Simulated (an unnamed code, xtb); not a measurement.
# Two structures of CH4FSiSn

Structure I is a doublet given by its coordinates and structure II is a doublet given by its coordinates. Both are isolated molecules in the gas phase, relaxed with BLYP-D3(BJ)/def2-SVP.

I (Å):

```xyz
8

C    -1.8288    2.6593   -1.7381
F    -1.8448   -0.1792   -0.0304
Si   -2.5675    2.9198   -0.0070
Sn   -2.6807    0.7758    1.5406
H    -1.5522    1.5897   -1.8154
H    -0.9266    3.2874   -1.8946
H    -2.5599    2.9114   -2.5349
H    -2.9801    4.3627    0.1979
```

Close contacts (Å): C1–Si3 1.90, F2–Sn4 2.02, Si3–Sn4 2.65, C1–H5 1.11, C1–H6 1.11, C1–H7 1.11, Si3–H8 1.51.

II (Å):

```yaml
atoms:
  - { symbol: C, position_ang: [-1.3544, 2.5980, -2.0005] }
  - { symbol: F, position_ang: [-3.6604, 0.8400, 0.0203] }
  - { symbol: Si, position_ang: [-2.8563, 1.9063, 1.0009] }
  - { symbol: Sn, position_ang: [-1.0014, 3.5024, 0.0586] }
  - { symbol: H, position_ang: [-2.1343, 1.8156, -2.0099] }
  - { symbol: H, position_ang: [-0.3951, 2.1692, -2.3553] }
  - { symbol: H, position_ang: [-1.6438, 3.4177, -2.6892] }
  - { symbol: H, position_ang: [-3.4652, 1.6694, 2.3720] }
```

Close contacts (Å): C1–Sn4 2.28, F2–Si3 1.66, Si3–Sn4 2.62, C1–H5 1.10, C1–H6 1.11, C1–H7 1.11, Si3–H8 1.52.

Quicker runs give these differences E(II) − E(I): GFN2-xTB −0.073 eV; HF/STO-3G −0.234 eV (at GFN2-xTB geometries); r2SCAN-D4/def2-SVP +0.055 eV (at GFN2-xTB geometries).

Question: Estimate which is lower in electronic energy at CCSD(T)/def2-SVP + ΔMP2/def2-TZVPP, and by roughly how much.

Answer: Not settled: CCSD(T)/def2-SVP + ΔMP2/def2-TZVPP gives E(II) − E(I) = −0.147 eV, but this leans on the basis-set step: CCSD(T) alone gives +0.003 eV.

Level by level:

```csv
level,geometry,E(II) − E(I) (eV),departure from the last row (eV),"job, with rough time for the two"
GFN2-xTB,GFN2-xTB,−0.073,+0.075,optimisation
HF/STO-3G,GFN2-xTB,−0.234,−0.087,"single point, 3.3 s"
r2SCAN-D4/def2-SVP,GFN2-xTB,+0.055,+0.202,"single point, 2.9 s"
BLYP-D3(BJ)/def2-SVP,BLYP-D3(BJ)/def2-SVP,+0.026,+0.173,"optimisation, 75 s"
HF/def2-SVP,BLYP-D3(BJ)/def2-SVP,+0.056,+0.203,part of the CCSD(T) run
MP2/def2-SVP,BLYP-D3(BJ)/def2-SVP,+0.031,+0.178,part of the CCSD(T) run
CCSD(T)/def2-SVP,BLYP-D3(BJ)/def2-SVP,+0.003,+0.150,single point
CCSD(T)/def2-SVP + ΔMP2/def2-TZVPP,BLYP-D3(BJ)/def2-SVP,−0.147,,"single point, 40 s"
```

r2SCAN-D4/def2-SVP, BLYP-D3(BJ)/def2-SVP, HF/def2-SVP, MP2/def2-SVP put the two in the other order. CCSD(T)/def2-SVP finds them nearly level. The largest departure from CCSD(T)/def2-SVP + ΔMP2/def2-TZVPP is that of HF/def2-SVP, 0.203 eV. The last row adds to CCSD(T) the change of the MP2 difference between the two basis sets, here −0.150 eV, a large step that makes the value less sure.

With harmonic frequencies from BLYP-D3(BJ)/def2-SVP (ideal gas, rigid rotor, one conformer each, 298.15 K, 1 atm): on the last row, ΔE + ΔZPE = −0.157 eV. A mode under 50 cm⁻¹ makes harmonic enthalpies and free energies unreliable, so none is given.

Open shells are spin-unrestricted. The correlated steps freeze 11 core orbitals; the filled d shell of Sn is correlated, in a basis made for valence electrons. Atoms past krypton carry core potentials in the def2 sets, other sets are all-electron and non-relativistic, and no spin–orbit term is included. Programs: unnamed code, xtb 6.7.1; the last row on 2 threads of Intel(R) Xeon(R) 6975P-C (Granite Rapids) on a shared host.
